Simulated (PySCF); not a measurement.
Intended: ClSe (SMILES Cl[Se+]), charge +1, singlet, geometry from GFN2-xTB, PySCF with CASSCF(6,4)/def2-SVP.

Input for PySCF:
```python
from pyscf import gto, scf, mcscf
import numpy

mol = gto.M(
    atom='''
Se   -0.00000000   -0.00000000   -0.67930305
Cl    0.00000000    0.00000000    1.35860610
''',
    basis='def2-svp',
    charge=1,
    verbose=4,
)

mf = scf.RHF(mol)
mf.kernel()
mc = mcscf.CASSCF(mf, 51, 6)
mc.fix_spin_(ss=0.0)
mc.kernel()
occ = numpy.linalg.eigvalsh(mc.fcisolver.make_rdm1(mc.ci, mc.ncas, mc.nelecas))[::-1]
ss = mc.fcisolver.spin_square(mc.ci, mc.ncas, mc.nelecas)[0]
print('natural occupations', occ.round(4), ' <S^2>', round(ss, 4))
```

Output, abridged:

```
damping factor = 0
level_shift factor = 0
DIIS = <class 'pyscf.scf.diis.CDIIS'>
diis_start_cycle = 1
diis_space = 8
diis_damp = 0
SCF conv_tol = 1e-09
SCF conv_tol_grad = None
SCF max_cycles = 50
direct_scf = True
direct_scf_tol = 1e-13
Set gradient conv threshold to 3.16228e-05
Initial guess from minao.
init E= -2858.06353216848

WARN: HOMO -0.235577091954105 == LUMO -0.235577091954094

cycle= 1 E= -2858.44840464414  delta_E= -0.385  |g|= 0.383  |ddm|= 1.92
  HOMO = -0.683376461802862  LUMO = -0.410380474359816  gap/eV = 7.42860
cycle= 2 E= -2858.49091502284  delta_E= -0.0425  |g|= 0.188  |ddm|= 0.755
  HOMO = -0.643958858446954  LUMO = -0.358907561558471  gap/eV = 7.75664
cycle= 3 E= -2858.49766120341  delta_E= -0.00675  |g|= 0.0409  |ddm|= 0.189
  HOMO = -0.6401125156119  LUMO = -0.35205088987006  gap/eV = 7.83856
cycle= 4 E= -2858.49811734233  delta_E= -0.000456  |g|= 0.0105  |ddm|= 0.0507
  HOMO = -0.640254753134966  LUMO = -0.350611827105288  gap/eV = 7.88159
cycle= 5 E= -2858.49822650066  delta_E= -0.000109  |g|= 0.00564  |ddm|= 0.0221
  HOMO = -0.640817265674894  LUMO = -0.350909865485312  gap/eV = 7.88878
cycle= 6 E= -2858.49826588306  delta_E= -3.94e-05  |g|= 0.00236  |ddm|= 0.0164
  HOMO = -0.64083830695235  LUMO = -0.350840881755267  gap/eV = 7.89123
cycle= 7 E= -2858.49827778654  delta_E= -1.19e-05  |g|= 0.000848  |ddm|= 0.0113
  HOMO = -0.640814318740148  LUMO = -0.350818066253173  gap/eV = 7.89120
cycle= 8 E= -2858.49827877382  delta_E= -9.87e-07  |g|= 0.000104  |ddm|= 0.00395
  HOMO = -0.640809268507428  LUMO = -0.350819180256674  gap/eV = 7.89103
cycle= 9 E= -2858.49827878143  delta_E= -7.61e-09  |g|= 1.53e-05  |ddm|= 0.00027
  HOMO = -0.640807832972818  LUMO = -0.350816811995566  gap/eV = 7.89106
cycle= 10 E= -2858.49827878156  delta_E= -1.32e-10  |g|= 2.38e-06  |ddm|= 3.06e-05
  HOMO = -0.640807997285343  LUMO = -0.350816939593251  gap/eV = 7.89106
Extra cycle  E= -2858.49827878156  delta_E=    0  |g|= 8.92e-07  |ddm|= 4.88e-06
converged SCF energy = -2858.49827878156
Traceback (most recent call last):
  File "input.py", line 18, in <module>
    mc.kernel()
  File "site-packages/pyscf/mcscf/mc1step.py", line 870, in kernel
  File "site-packages/pyscf/mcscf/casci.py", line 878, in check_sanity
AssertionError
```

What went wrong, and how is it mended?

The active space reaches past the basis. The run stops with an error: `AssertionError`. Mend: 4 orbitals.
```diff
 mf.kernel()
-mc = mcscf.CASSCF(mf, 51, 6)
+mc = mcscf.CASSCF(mf, 4, 6)
 mc.fix_spin_(ss=0.0)
```
The mended run converges to -2858.52379 Eh. This is the singlet asked for (natural occupations 1.98, 1.98, 1.02, 1.02), an excited state: SeCl⁺, valence-isoelectronic with O₂, has a triplet ground state, which was not run.
